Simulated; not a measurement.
Coulomb parameter of the 6d shell of neutral meitnerium in the model configuration [Rn] 5f14 6d5 7s2 7p2, as a second difference U = [E(n + 0.5) + E(n - 0.5) - 2 E(n)] / (0.5)^2 with all orbitals relaxed. "Bare": the charge of the atom changes with n. "Screened": the 7p shell takes up the change at fixed total charge, which measures U(6d,6d) + U(7p,7p) - 2 U(6d,7p). All-electron calculation, scalar-relativistic Kohn-Sham, SCAN, spin-unpolarised, spherical densities, finite nucleus; meta-GGA in the generalised Kohn-Sham scheme; Fermi nuclear charge, rms radius 6.02 fm (estimated from 0.836 A^(1/3) + 0.57 fm). Program: a radial shooting solver on a logarithmic mesh with Libxc functionals.

[
 {"case": "start", "configuration": "[Rn] 5f14 6d5 7s2 7p2", "E - E(n) (eV)": "0.000"},
 {"case": "bare +0.5", "configuration": "[Rn] 5f14 6d5.5 7s2 7p2", "E - E(n) (eV)": "-5.041"},
 {"case": "bare -0.5", "configuration": "[Rn] 5f14 6d4.5 7s2 7p2", "E - E(n) (eV)": "7.247"},
 {"case": "screened +0.5", "configuration": "[Rn] 5f14 6d5.5 7s2 7p1.5", "E - E(n) (eV)": "-4.265"},
 {"case": "screened -0.5", "configuration": "[Rn] 5f14 6d4.5 7s2 7p2.5", "E - E(n) (eV)": "4.774"}
]

U(bare) = 8.822 eV, U(screened by 7p) = 2.035 eV, against the Slater integral F0(6d,6d) = 13.449 eV with frozen orbitals. The step up makes a negative ion, whose loosely bound charge lowers the bare value.

Cost: 5 timed runs behind this took 0.28 to 0.31 s of wall time each (median 0.3 s), on one thread (processor not recorded).
